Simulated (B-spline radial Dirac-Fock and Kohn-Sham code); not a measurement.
ΔSCF core binding energies without Breit or QED terms, calculated with a radial atomic solver.

A sound run for neutral curium, configuration 1s2 2s2 2p6 3s2 3p6 3d10 4s2 4p6 4d10 4f14 5s2 5p6 5d10 5f7 6s2 6p6 6d1 7s2: The ground state converged in 12 iterations, with total energy -31324.48384 Ha, virial ratio 1.79877 and highest orbital energy -4.81 eV. ΔSCF binding energies: K (1s) 129094.1 eV, L3 (2p3/2) 19045.6 eV, M5 (3d5/2) 4027.3 eV.

A second run, with one unsound setting: The ground state converged in 12 iterations, with total energy -14074.80048 Ha, virial ratio 2.73065 and highest orbital energy -2.80 eV. ΔSCF binding energies: K (1s) 11662.5 eV, L3 (2p3/2) 7387.9 eV, M5 (3d5/2) 3624.1 eV.

```
iter   energy (Ha)        error
   1   -13673.38593336  1.45e+01
   2   -13925.85776038  4.61e+00
   3   -14063.33674923  9.17e-01
   4   -14074.03094135  1.86e-01
   5   -14074.65906769  9.36e-02
   6   -14074.79694159  1.40e-02
   7   -14074.80023978  2.03e-03
   8   -14074.80045881  6.27e-04
   9   -14074.80048126  1.82e-04
  12   -14074.80048308  7.50e-07
```

**Question.** Which fault fits the second run best?
A. nuclear radius in wrong units
B. speed of light below Z
C. too few iterations
D. tolerance below the noise

**Answer.** A. The input had radius_factor = 1000.0: radius_factor inflates the nucleus far beyond its size, which weakens the binding of the inner electrons.
